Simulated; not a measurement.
Tc (SMILES [Tc]), sextet (core potentials on Tc).

Input for the program:
Input:
```yaml
crystal:
  periodic: [false, false, false]
  atoms:
    - {symbol: Tc, position_ang: [0.00000000, 0.00000000, 0.00000000]}
basis:
  gaussian:
    orbitals: def2-SVPD
hamiltonian:
  xc: b3lyp
magnetization: {spin_polarized: true, initial_magnetization: 5}
```

### Question
What does this run give for the total energy, <S^2>, number of basis functions?

### Answer

| Item | Result |
|---|---|
| total energy | -80.7108 Eh |
| <S^2> | 8.760 |
| number of basis functions | 34 |
